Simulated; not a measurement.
Geometry optimisation, DFT PBEsol, scalar-relativistic, plane waves, PAW.

Input file:

```yaml
crystal:
  lattice:
    - [7.67918, 0.0, 0.0]
    - [0.0, 7.67918, 0.0]
    - [0.0, 0.0, 19.79802]
  atoms:
    - { symbol: H, position: [0.409392, 0.0, 0.0505101] }
    - { symbol: H, position: [0.090608, 0.0, 0.0505101] }
    - { symbol: H, position: [0.909392, 0.0, 0.0505101] }
    - { symbol: H, position: [0.590608, 0.0, 0.0505101] }
    - { symbol: H, position: [0.409392, 0.5, 0.0505101] }
    - { symbol: H, position: [0.090608, 0.5, 0.0505101] }
    - { symbol: H, position: [0.909392, 0.5, 0.0505101] }
    - { symbol: H, position: [0.590608, 0.5, 0.0505101] }
    - { symbol: Si, position: [0.25, 0.0, 0.0942266] }
    - { symbol: Si, position: [0.75, 0.0, 0.0942266] }
    - { symbol: Si, position: [0.25, 0.5, 0.0942266] }
    - { symbol: Si, position: [0.75, 0.5, 0.0942266] }
    - { symbol: Si, position: [0.25, 0.25, 0.1627941] }
    - { symbol: Si, position: [0.75, 0.25, 0.1627941] }
    - { symbol: Si, position: [0.25, 0.75, 0.1627941] }
    - { symbol: Si, position: [0.75, 0.75, 0.1627941] }
    - { symbol: Si, position: [0.0, 0.25, 0.2313615] }
    - { symbol: Si, position: [0.5, 0.25, 0.2313615] }
    - { symbol: Si, position: [0.0, 0.75, 0.2313615] }
    - { symbol: Si, position: [0.5, 0.75, 0.2313615] }
    - { symbol: Si, position: [0.0, 0.0, 0.299929] }
    - { symbol: Si, position: [0.5, 0.0, 0.299929] }
    - { symbol: Si, position: [0.0, 0.5, 0.299929] }
    - { symbol: Si, position: [0.5, 0.5, 0.299929] }
    - { symbol: Si, position: [0.25, 0.0969069, 0.3634454] }
    - { symbol: Si, position: [0.75, 0.0969069, 0.3634454] }
    - { symbol: Si, position: [0.25, 0.4030931, 0.3634454] }
    - { symbol: Si, position: [0.75, 0.4030931, 0.3634454] }
    - { symbol: F, position: [0.75, 0.0192055, 0.4443889] }
    - { symbol: F, position: [0.25, 0.4807945, 0.4443889] }
    - { symbol: F, position: [0.75, 0.4807945, 0.4443889] }
    - { symbol: Cu, position: [0.0906059, 0.964633, 0.4605521] }
basis:
  ecutwfc: 420.0
kpoints:
  mp_grid: { grid: [2, 2, 1] }
hamiltonian:
  xc: pbesol
  pseudopotentials: { kind: paw, paw: { folder: soft_1 } }
scf:
  occupations: { method: fermi_dirac, width: 0.02 }
  lower_state_search: "off"
relax:
  f_tol: 0.03
  max_steps: 60
  adjacent_minimum: "off"
  constraints: [{ sites: [0, 1, 2, 3, 4, 5, 6, 7, 8, 9, 10, 11] }]
output:
  write_density: true
  write_potential: true
  elf: true
  volumetric_format: npy
```

Run as:

```bash
$ dft run input.yaml --threads 2 --pin off --max-ram 5120MiB --backend cpu --events-out ev --progress --plain --runs-dir out
```

Q: Where does it end, and by what steps?

A: The run converged. Limits of this set-up: coarse k mesh, thin slab, slab without dipole correction, PAW files made for another functional. After 15 steps the energy has fallen by 1.131 eV; Cu32 moved furthest, 0.83 Å. Joined: Si21–Cu32 (3.27 → 2.57 Å), Si26–Cu32 (3.40 → 2.70 Å), F29–Cu32 (2.67 → 2.08 Å).

| step | energy less start (eV) | largest force component (eV/Å) | accepted |
| --- | --- | --- | --- |
| 0 | 0.0000 | 1.865 | yes |
| 1 | -0.8584 | 1.303 | yes |
| 2 | -1.0082 | 0.328 | yes |
| 3 | -1.0168 | 0.231 | yes |
| 4 | -1.0363 | 0.136 | yes |
| 5 | -1.0382 | 0.059 | yes |
| 6 | -1.0389 | 0.061 | yes |
| 7 | -1.0507 | 0.217 | yes |
| 8 | -1.0639 | 0.210 | yes |
| 9 | -1.0776 | 0.198 | yes |
| 10 | -1.0896 | 0.173 | yes |
| 11 | -1.1162 | 0.199 | yes |
| 12 | -1.1260 | 0.093 | yes |
| 13 | -1.1301 | 0.081 | yes |
| 14 | -1.1303 | 0.043 | yes |
| 15 | -1.1309 | 0.025 | yes |

```xyz
32
Lattice="7.6792 0.0000 0.0000 0.0000 7.6792 0.0000 0.0000 0.0000 19.7980" Properties=species:S:1:pos:R:3
H 3.144 0.000 1.000
H 0.696 0.000 1.000
H 6.983 0.000 1.000
H 4.535 0.000 1.000
H 3.144 3.840 1.000
H 0.696 3.840 1.000
H 6.983 3.840 1.000
H 4.535 3.840 1.000
Si 1.920 0.000 1.865
Si 5.759 0.000 1.865
Si 1.920 3.840 1.865
Si 5.759 3.840 1.865
Si 1.919 1.919 3.162
Si 5.731 1.920 3.149
Si 1.926 5.754 3.251
Si 5.766 5.764 3.261
Si -0.026 1.931 4.432
Si 3.836 1.884 4.498
Si 0.014 5.766 4.641
Si 3.842 5.738 4.651
Si 0.118 0.104 5.865
Si 3.829 0.032 5.959
Si 0.013 3.759 5.901
Si 3.850 3.746 5.926
Si 1.996 0.718 7.229
Si 5.821 0.682 7.005
Si 1.927 3.097 7.099
Si 5.781 3.104 7.088
F 5.954 0.089 8.600
F 1.890 3.742 8.589
F 5.792 3.602 8.631
Cu 0.344 7.684 8.420
```

Time of the run: 3.7 min on 2 threads of Arm Neoverse V1, on a shared host, peak memory 1.7 GiB.
